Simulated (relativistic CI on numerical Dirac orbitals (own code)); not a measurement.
Computed by Dirac-Coulomb-Breit CI, KLI orbitals optimised for each configuration, a model potential for QED, unscaled Slater integrals (own radial code, finite nucleus).

CI space (outside the closed core 1s2): 2s²2p⁵, 2s2p⁶, 2s²2p⁴3s, 2s²2p⁴3p, 2s²2p⁴3d, 2p⁶3s, 2s2p⁵3s, 2s²2p⁴4s, 2p⁶3p, 2s²2p³3s², 2s²2p⁴4p, 2s²2p⁴4d, 2p⁶3d, 2s2p⁵3p, 2s²2p⁴4f, 2s²2p³3s3p, 2s2p⁵3d, 2s²2p⁴5s, 2s²2p³3s3d, 2s²2p⁴5p, 2s²2p³3p², 2s²2p⁴5d, 2s²2p⁴5f, 2s²2p⁴5g, 2s²2p³3p3d, 2s²2p³3d², 2s2p⁴3s², 2s2p⁵4s, 2s2p⁴3s3p, 2s2p⁵4p, 2s2p⁵4d, 2s2p⁴3s3d, 2s2p⁵4f, 2s2p⁴3p², 2s2p⁴3p3d, 2s2p⁵5s. Levels of other configurations are missing.

At this charge energies of transitions that change n are usually good to better than 1 %, and those within a shell (Δn = 0) to a few per cent.

Outline of the computed level scheme of Og CX. Lowest level of each configuration: 2s²2p⁵ ²P°3/2 at 0.0 eV; 2s2p⁶ ²S1/2 at 15837.8 eV; 2s²2p⁴3s ⁴P5/2 at 19908.9 eV; 2s²2p⁴3p ²D°5/2 at 20147.2 eV; 2s²2p⁴3d ²F7/2 at 24712.6 eV; 2s²2p⁴4s ⁴P5/2 at 31353.8 eV; 2s²2p⁴4p ²D°5/2 at 31446.9 eV; 2s²2p⁴4d ²F7/2 at 33296.7 eV.

Some strong electric-dipole decays among the lowest 45 levels: 2s²2p⁴3d ²P3/2 → 2s²2p⁵ ²P°3/2 (1.4e+16 s⁻¹); 2s²2p⁴3d ²D5/2 → 2s²2p⁵ ²P°3/2 (1.3e+16 s⁻¹); 2s²2p⁴3d ²D5/2 → 2s²2p⁵ ²P°3/2 (5.9e+15 s⁻¹); 2s²2p⁴3d ²P1/2 → 2s²2p⁵ ²P°3/2 (5.1e+15 s⁻¹); 2s²2p⁴4d ²D5/2 → 2s²2p⁵ ²P°3/2 (4.7e+15 s⁻¹); 2s2p⁶ ²S1/2 → 2s²2p⁵ ²P°3/2 (3.7e+15 s⁻¹); 2s²2p⁴3d ⁴P1/2 → 2s²2p⁵ ²P°3/2 (3.1e+15 s⁻¹); 2s²2p⁴3s ²P3/2 → 2s²2p⁵ ²P°3/2 (2.8e+15 s⁻¹).

LS names give the leading component of a level, which can be under half, so a name can repeat, a term be missing and a line seem to break the LS rules.

The run behind this took 4.8 s (wall time) on one thread (processor not recorded).
